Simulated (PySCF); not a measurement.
## Levels of Th⁵⁹⁺ from EOM-EA-GCCSD

Reference: closed-shell Th⁶⁰⁺, [Ar] 3d10 4s2; one electron is added. Calculated with PySCF 2.14, two-component X2C-1e with screened spin-orbit coupling, an even-tempered Gaussian basis (18 s from 4.5 bohr⁻², ratio 2.6; 15 p from 5.9 bohr⁻², ratio 2.6; 10 d from 5.9 bohr⁻², ratio 2.6; 6 f from 6.1 bohr⁻², ratio 2.8); frozen [Ar]; the 90 highest virtual spinors dropped; of the others 68 kept and the rest restored at second order. No Breit or QED terms. Binding energies in eV.

| level | Koopmans | second order | EOM-CCSD |
| --- | --- | --- | --- |
| 4p1/2 | 4026.1 | 4027.6 | 4027.3 |
| 4p3/2 | 3744.1 | 3746.1 | 3746.1 |

For comparison, the ionisation energy of Th⁵⁹⁺ is 4025 ± 7 eV (theoretical estimate listed by NIST; NIST Atomic Spectra Database, ionization energies).

Time and hardware: the PySCF run behind this took 15 s (wall time) on one thread of Arm Neoverse V1. The host was shared, so the time is rough. Work shared with other runs, such as the integrals, isn't counted.
